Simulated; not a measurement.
All-electron atom: Ti2+ in [Ar] 3d1 4p1 (not the ground configuration). Method: non-relativistic Kohn-Sham, exchange-only B88, spin-polarised, spherical densities, point nucleus; open shells are filled with parallel spins first; computed with a radial shooting solver on a logarithmic mesh with Libxc functionals.

Normalised radial functions P(r) = r R(r), r in bohr:

r,2p down,3s up,4p up
0.005067,0.0080,0.1006,0.0010
0.005805,0.0104,0.1133,0.0013
0.006651,0.0135,0.1274,0.0017
0.007559,0.0173,0.1418,0.0021
0.00866,0.0224,0.1584,0.0028
0.009922,0.0290,0.1762,0.0036
0.01137,0.0374,0.1952,0.0047
0.01292,0.0475,0.2138,0.0059
0.0148,0.0611,0.2342,0.0076
0.01696,0.0784,0.2547,0.0098
0.01927,0.0988,0.2735,0.0123
0.02208,0.1258,0.2921,0.0156
0.0253,0.1595,0.3082,0.0198
0.02898,0.2013,0.3204,0.0250
0.03294,0.2493,0.3269,0.0309
0.03774,0.3111,0.3266,0.0386
0.04324,0.3854,0.3169,0.0477
0.04914,0.4680,0.2972,0.0578
0.0563,0.5704,0.2629,0.0702
0.06451,0.6881,0.2130,0.0843
0.0739,0.8206,0.1464,0.1000
0.08399,0.9574,0.0681,0.1159
0.09623,1.1120,-0.0302,0.1332
0.1102,1.2710,-0.1410,0.1500
0.1253,1.4177,-0.2514,0.1642
0.1436,1.5613,-0.3672,0.1757
0.1645,1.6811,-0.4706,0.1816
0.1884,1.7648,-0.5485,0.1792
0.2142,1.8001,-0.5858,0.1674
0.2454,1.7828,-0.5748,0.1426
0.2811,1.7046,-0.5016,0.1040
0.3195,1.5766,-0.3722,0.0549
0.366,1.3906,-0.1740,-0.0091
0.4194,1.1678,0.0739,-0.0815
0.4805,0.9283,0.3487,-0.1560
0.5461,0.7072,0.6053,-0.2210
0.6256,0.4958,0.8449,-0.2755
0.7168,0.3223,1.0204,-0.3056
0.8146,0.1986,1.1065,-0.3038
0.9333,0.1081,1.1058,-0.2647
1.069,0.0527,1.0183,-0.1865
1.225,0.0228,0.8665,-0.0735
1.392,0.0091,0.6923,0.0564
1.595,0.0029,0.5036,0.2070
1.828,0.0008,0.3358,0.3553
2.077,0.0002,0.2104,0.4779
2.38,0.0000,0.1159,0.5757
2.726,0.0000,0.0570,0.6275
3.124,0.0000,0.0246,0.6250
3.55,0.0000,0.0098,0.5733
4.067,0.0000,0.0031,0.4777
4.66,0.0000,0.0008,0.3605
5.296,0.0000,0.0002,0.2510
6.068,0.0000,0.0000,0.1527
6.952,0.0000,0.0000,0.0817
7.964,0.0000,0.0000,0.0379
9.052,0.0000,0.0000,0.0159
10.37,0.0000,0.0000,0.0053

2p down: eigenvalue -466.73 eV, 0 radial nodes, <r> = 0.291 bohr, 90 % of the charge inside 0.478 bohr. 3s up: eigenvalue -84.328 eV, 2 radial nodes at r = 0.0925, 0.404 bohr, <r> = 1.00 bohr, 90 % of the charge inside 1.50 bohr. 4p up: eigenvalue -14.906 eV, 2 radial nodes at r = 0.359, 1.32 bohr, <r> = 3.24 bohr, 90 % of the charge inside 4.71 bohr.

Timing: the run behind this needed 0.17 s on one thread (processor not recorded).
